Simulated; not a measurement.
A set of 12 reactions (isomerisation), with CCSD(T)/CBS values in kJ/mol:

```
                                      reaction      ΔE
         `C#C[SiH2][Te]C` → `[SiH3]CC1=C[Te]1`   116.2
                           `C1CNC1` → `NC1CC1`   -21.3
                          `OCC1CC1` → `CCCC=O`   -75.0
`C[SiH](Cl)N[SiH2]Cl` → `CN([SiH2]Cl)[SiH2]Cl`    92.6
   `CO[CH2][GaH][OH]` → `C[CH2][Ga]([OH])[OH]`  -214.6
        `C=N/C(F)=C/[SiH3]` → `C[Si](C)(F)C#N`  -418.3
        `[CH2]1N[CH2][GaH]1` → `C=C[NH][GaH2]`  -124.4
           `C1=C[C@H]2C[C@@H]12` → `C=CC1=CC1`     7.0
           `C1=C[C@H]2C[C@@H]12` → `C#C/C=C/C`   -70.4
                `CO[SiH](N)N` → `NC(O)N[SiH3]`   261.1
                          `C1CNC1` → `C/C=N/C`   -56.9
                    `C#CC(O)Cl` → `CC(Cl)=C=O`   -79.2
```

Computed with an electronic-structure code on PBE0-D4/def2-TZVP structures; ΔE is electronic, products minus reactants. CCSD(T)/CBS adds triple-zeta CCSD(T) − MP2 to the extrapolated MP2 energy (def2 sets, frozen cores). Double bonds are as drawn, so ΔE can hold a change between cis and trans. DFT in def2-TZVPP. B3LYP here is the variant with VWN-RPA as its local correlation; programs differ in this. Elements past krypton have def2 core potentials. For Ga, Te outer-core shells are correlated without core-valence functions, which leaves a few kJ/mol of doubt a bond. Scalar relativity is left out up to krypton. One conformer a species, not always the lowest. Close contacts that the SMILES don't draw, and that count in the energies: Ga···N 2.41 Å in `[CH2]1N[CH2][GaH]1`.

(1) Give the mean, mean absolute and largest difference (level minus CCSD(T)/CBS, kJ/mol) for: PBE-D4, r2SCAN-D4, PBE0-D4, ωB97X-V, ωB97M-V, B2PLYP, B3LYP, CCSD(T)/def2-TZVPP, HF/def2-QZVPP, MP2/def2-QZVPP, SCS-MP2/def2-QZVPP, HF/CBS(def2), MP2/CBS(def2), CCSD/CBS(def2). (Best estimate.)

The largest T1 diagnostic in the set is 0.014, for `C=C[NH][GaH2]` (customary mark 0.02).

CCSD(T)/CBS is a level of theory with its own doubt, and the functionals carry their triple-zeta basis error, so these figures describe this set and don't rank the functionals.

## Answers

(1) The program gave:
```csv
level,mean,mean absolute,largest
PBE-D4,0.4,15.2,52.4
r2SCAN-D4,-2.4,10.2,27.5
PBE0-D4,3.9,14.4,35.8
ωB97X-V,3.5,10.7,23.4
ωB97M-V,1.5,6.0,13.9
B2PLYP,-6.1,8.7,-18.5
B3LYP,-7.0,15.2,31.0
CCSD(T)/def2-TZVPP,-1.4,3.1,-7.6
HF/def2-QZVPP,-8.1,16.0,-38.4
MP2/def2-QZVPP,-1.0,8.0,-25.4
SCS-MP2/def2-QZVPP,-2.6,3.6,-18.9
HF/CBS(def2),-8.2,16.1,-38.3
MP2/CBS(def2),-0.4,8.8,-26.6
CCSD/CBS(def2),0.5,2.1,6.6
```

Wall times of runs on species here (8 to 13 atoms): PBE-D4/def2-TZVPP single point (22 runs), 1.4 to 14 s each on 2 to 4 threads, plus one NVIDIA H100 GPU for 3 of the runs; wB97X-V/def2-TZVPP single point (22 runs), 3.1 to 18 s each on 2 to 4 threads, plus one NVIDIA H100 GPU for 3 of the runs; MP2/def2-QZVPP single point (22 runs), 4.3 to 58 s each on 2 to 4 threads, plus one NVIDIA H100 GPU for 3 of the runs; PBE0-D4/def2-TZVP vibrational analysis (12 runs), 46 s to 3.7 min each on 2 to 4 threads. They ran on various AMD EPYC, Arm Neoverse and Intel Xeon processors (where recorded). Some hosts and some GPUs were shared with other jobs. The program was a development build.
